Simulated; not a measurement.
The dubnium ion Db4+, 101 electrons, occupied as [Rn] 5f14 6d0.5 7d0.5 (fractional occupations, a model configuration).

Method: Dirac Kohn-Sham, PBE, spin-unpolarised, spherical densities, finite nucleus; open shells fill j = l - 1/2 first; Fermi nuclear charge, rms radius 5.96 fm (estimated from 0.836 A^(1/3) + 0.57 fm); computed with a radial shooting solver on a logarithmic mesh with Libxc functionals.

Energy parts (eV):
| part | energy |
|---|---|
| total | -1080723.79 |
| kinetic | 1445436.34 |
| electron-nucleus | -2898985.46 |
| Hartree | 389584.93 |
| exchange-correlation | -16759.60 |

Orbitals (lengths in bohr, moments of r in powers of bohr):
\begin{tabular}{lrrrr}
orbital & occ. & eigenvalue (eV) & <r> & small-component weight \\ \hline
1s1/2 & 2 & -161118.0 & 0.01106 & 1.75e-01 \\
2s1/2 & 2 & -31778.41 & 0.04547 & 4.24e-02 \\
2p1/2 & 2 & -30857.93 & 0.03592 & 4.28e-02 \\
2p3/2 & 4 & -23286.44 & 0.04810 & 3.38e-02 \\
3s1/2 & 2 & -8380.013 & 0.1195 & 1.48e-02 \\
3p1/2 & 2 & -7941.470 & 0.1111 & 1.49e-02 \\
3p3/2 & 4 & -6138.091 & 0.1328 & 1.22e-02 \\
3d3/2 & 4 & -5450.534 & 0.1136 & 1.21e-02 \\
3d5/2 & 6 & -5118.610 & 0.1197 & 1.15e-02 \\
4s1/2 & 2 & -2327.837 & 0.2570 & 5.65e-03 \\
4p1/2 & 2 & -2118.837 & 0.2531 & 5.57e-03 \\
4p3/2 & 4 & -1618.718 & 0.2937 & 4.54e-03 \\
4d3/2 & 4 & -1291.089 & 0.2861 & 4.32e-03 \\
4d5/2 & 6 & -1205.180 & 0.2974 & 4.09e-03 \\
4f5/2 & 6 & -773.6992 & 0.2781 & 3.74e-03 \\
4f7/2 & 8 & -749.1666 & 0.2834 & 3.65e-03 \\
5s1/2 & 2 & -589.6486 & 0.5163 & 2.04e-03 \\
5p1/2 & 2 & -500.2094 & 0.5285 & 1.93e-03 \\
5p3/2 & 4 & -365.0963 & 0.6119 & 1.53e-03 \\
5d3/2 & 4 & -234.5393 & 0.6598 & 1.29e-03 \\
5d5/2 & 6 & -214.8540 & 0.6872 & 1.21e-03 \\
5f5/2 & 6 & -67.4106 & 0.8802 & 7.52e-04 \\
5f7/2 & 8 & -64.0461 & 0.9043 & 7.17e-04 \\
6s1/2 & 2 & -125.5456 & 1.108 & 5.27e-04 \\
6p1/2 & 2 & -96.8753 & 1.207 & 4.41e-04 \\
6p3/2 & 4 & -73.3304 & 1.442 & 3.08e-04 \\
6d3/2 & 0.5 & -41.3588 & 1.883 & 1.74e-04 \\
6d5/2 & 0 & -39.3936 & 1.970 & 1.59e-04 \\
7d3/2 & 0.5 & -19.2682 & 4.199 & 4.87e-05 \\
7d5/2 & 0 & -18.7822 & 4.306 & 4.71e-05 \\
\end{tabular}

The highest occupied level is 7d3/2 at -19.268 eV. The configuration is held as typed, so some empty levels lie below it. Summed over all electrons, <r^2> = 51.78 bohr^2, which gives a Langevin (diamagnetic) susceptibility term of -41 x 10^-6 cm^3/mol. The electron density at the nucleus is 1.878e+07 e/bohr^3.

Run time: the run behind this needed 0.17 s of wall time on one thread (processor not recorded).
